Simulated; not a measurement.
Results of a calculation; reference values are marked as such.
Ti21+, configuration 1s1 (the NIST ground configuration).

Level of theory: scalar-relativistic Kohn-Sham, B86b exchange with PBE correlation, spin-polarised, spherical densities, point nucleus; open shells are filled with parallel spins first (a radial shooting solver on a logarithmic mesh with Libxc functionals).

Energy parts (eV):
total: -6626.323
kinetic: 6713.392
electron-nucleus: -13341.513
Hartree: 188.735
exchange-correlation: -186.937

Orbitals (lengths in bohr, moments of r in powers of bohr):
| orbital | occ. | eigenvalue (eV) | <1/r> |
|---|---|---|---|
| 1s up | 1 | -6488.234 | 22.29 |

The highest occupied level is 1s up at -6488.2 eV. For comparison, the ionisation energy in NIST's Atomic Spectra Database is 6625.8 eV (theoretical). In exact Kohn-Sham theory the highest level is minus the ionisation energy, but local and semilocal functionals leave it too shallow, through self-interaction and a potential that decays too fast; potentials with the right tail come closer.

The calculation behind this needed 0.01 s of wall time on one thread (processor not recorded).
